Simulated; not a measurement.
## Worked example: the barrier

An elementary step of CH₆FNOSi, singlet (CH₅NOSi ([NH][C]([OH])[SiH3]) + HF → CH₅NOSi ([NH2][C]([O])[SiH3]) + HF; bonds formed: H1–F7, N5–H6; bonds broken: H1–O2, H6–F7). “Start” is the structure reached by relaxing down from the saddle towards the reactants; PBE0-D4/def2-TZVP structures. The saddle:

H1  (-0.784, -0.934, -1.635)
O2  (-0.395, -1.223, -0.697)
C3  (-0.055, -0.122, -0.102)
Si4  (0.696, -0.309, 1.640)
N5  (-0.240, 1.005, -0.713)
H6  (-0.727, 0.777, -1.791)
F7  (-1.146, -0.009, -2.618)
H8  (1.930, -1.118, 1.525)
H9  (-0.303, -0.979, 2.503)
H10  (0.999, 1.056, 2.137)
H11  (0.027, 1.857, -0.247)
(Å)

Program: an electronic-structure code. Basis: def2-TZVPP and def2-QZVPP. Cores are frozen in the correlated methods.

Energies in eV:

| quantity | saddle | start |
| --- | --- | --- |
| Hartree–Fock, triple zeta (X = 3) | -15215.32976 | -15215.79042 |
| Hartree–Fock, quadruple zeta (X = 4) | -15215.90875 | -15216.36992 |
| MP2 correlation, X = 3 | -27.65636 | -27.39974 |
| MP2 correlation, X = 4 | -29.84033 | -29.57499 |
| CCSD(T) correlation, X = 3 | -29.53585 | -29.31135 |

Q: Work out the barrier at the basis limit: extrapolate Hartree–Fock as E(X) = E∞ + A exp(−7.88 √X) and the MP2 correlation as E(X) = E∞ + B X^−2.97 (the exponents that Neese and Valeev fitted for def2-TZVPP and QZVPP), then add CCSD(T) − MP2 in triple zeta.

A: Each step is linear, so take the differences first (saddle − start): Hartree–Fock 0.46066 (X = 3) and 0.46117 (X = 4); MP2 correlation -0.25662 and -0.26534; CCSD(T) correlation -0.22450.
Two points give E∞ = E(4) + w [E(4) − E(3)], with w = 1/(exp(7.88 (2 − √3)) − 1) = 0.1377 for Hartree–Fock and w = 1/((4/3)^2.97 − 1) = 0.7407 for the correlation.
Hartree–Fock: 0.46117 + 0.1377 × 0.00051 = 0.4612 eV.
MP2 correlation: -0.26534 + 0.7407 × (-0.00872) = -0.2718 eV.
CCSD(T) − MP2: -0.22450 − (-0.25662) = 0.0321 eV.
Sum: 0.4612 + (-0.2718) + 0.0321 = 0.2215 eV, or 5.11 kcal/mol. Plain CCSD(T) in triple zeta gives 0.2362 eV, so the larger basis shifts the result by -0.0147 eV.

The T1 diagnostic stays at or below 0.016.

Labels in which every atom is bracketed show which atoms are joined, not bond orders.

For scale, one of the runs: CCSD(T)/def2-TZVPP, 250 basis functions, launched by `dft run in.yaml --threads 8 --pin off --events-out ev --progress --plain --max-ram 19148MiB`. Hardware: 8 CPU threads of an Arm Neoverse V1, shared host. Wall time 110 s; peak host memory 5.6 GiB.
